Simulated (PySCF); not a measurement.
**NMR parameters of TiCl(NMe2)3**

TiCl(NMe2)3, C6H18ClN3Ti, point group C1.

Geometry (Å), atoms numbered from 1 in this order:
```xyz
29

Ti   -0.0640    0.0671    0.7401
Cl   -0.2557    0.2830    2.9914
N     1.7142    0.0921    0.1776
C     2.4011    0.9083   -0.7816
C     2.5536   -0.8308    0.8996
H     3.1886    1.5272   -0.3077
H     1.6924    1.5796   -1.2863
H     2.8965    0.2925   -1.5580
H     1.9609   -1.4044    1.6336
H     3.0436   -1.5586    0.2230
H     3.3483   -0.3103    1.4689
N    -0.9317    1.4509   -0.1606
C    -1.9154    1.4445   -1.2042
C    -0.5825    2.7570    0.3390
H    -2.8730    1.8931   -0.8728
H    -2.1129    0.4145   -1.5336
H    -1.5751    2.0227   -2.0859
H     0.1613    2.6774    1.1512
H    -0.1458    3.3992   -0.4515
H    -1.4587    3.2874    0.7600
N    -0.8083   -1.5359    0.1425
C    -2.1486   -1.7465    0.6303
C    -0.2703   -2.6136   -0.6358
H    -2.8726   -1.8769   -0.1980
H    -2.4824   -0.8833    1.2324
H    -2.2164   -2.6381    1.2840
H     0.7477   -2.3695   -0.9717
H    -0.2283   -3.5592   -0.0595
H    -0.8859   -2.8117   -1.5356
```

GIAO calculations in PySCF 2.14 on the PBE0-D3(BJ)/def2-SVP structure: isolated species, non-relativistic, equivalent atoms averaged; basis pcSseg-1 (pcSseg-2 on Ti).

(1) Give the isotropic shieldings (ppm) with B3LYP, PBE, PBE0.

(2) And the chemical shifts, against references computed in the same way?

(3) Which part of the shielding of Ti1 depends on the functional?

Results:

(1) 
```
                                                              atoms                       environment  B3LYP    PBE   PBE0
                                                                Ti1              Ti bonded to Cl, 3 N   -683   -710   -628
                                                                Cl2             chlorine bonded to Ti    563    543    596
                                                         N3/N12/N21        nitrogen bonded to 2 C, Ti  -23.9   -7.3  -11.4
                                              C4/C5/C13/C14/C22/C23           carbon bonded to N, 3 H  134.9  134.9  140.9
H6/H7/H8/H9/H10/H11/H15/H16/H17/H18/H19/H20/H24/H25/H26/H27/H28/H29  hydrogen on a carbon bonded to N  28.25  28.01  28.16
                                                 HOMO–LUMO gap (eV)                                 –   5.23   3.52   5.69
```

(2) 
```csv
atoms,"nucleus, reference",B3LYP,PBE,PBE0
Ti1,"49Ti, TiCl4",-318,-277,-312
Cl2,"35Cl, HCl",367,391,348
N3/N12/N21,"15N, NH3",287.5,272.4,277.1
C4/C5/C13/C14/C22/C23,"13C, TMS",44.4,45.1,43.6
H6/H7/H8/H9/H10/H11/H15/H16/H17/H18/H19/H20/H24/H25/H26/H27/H28/H29,"1H, TMS",3.13,3.19,3.10
```

(3) Diamagnetic: B3LYP 1617, PBE 1619, PBE0 1617 ppm; paramagnetic: B3LYP -2300, PBE -2329, PBE0 -2245 ppm. The diamagnetic part, set mainly by inner electrons, hardly moves; the paramagnetic part goes with low-lying magnetically allowed excitations and carries the spread.

The averaged H atoms aren't alike in the static structure (σ from 27 to 29 ppm); the average presumes fast exchange among these sites. Experimental scales use liquid or dissolved standards, which lie at an offset from isolated NH3 (liquid NH3: subtract about 20 ppm). Unscaled 15N shifts of sp2 nitrogen often come out too high even then, by a few to some tens of ppm.

Wall-clock times with 29 atoms in the input: B3LYP/pcSseg-1 Ti:pcSseg-2 NMR shielding, 3.6 min; PBE/pcSseg-1 Ti:pcSseg-2 NMR shielding, 4.3 min; PBE0/pcSseg-1 Ti:pcSseg-2 NMR shielding, 5 min. They ran on 2 threads of Intel Xeon at 2.5 GHz. This isn't a like-for-like benchmark. The hosts were shared with other jobs.
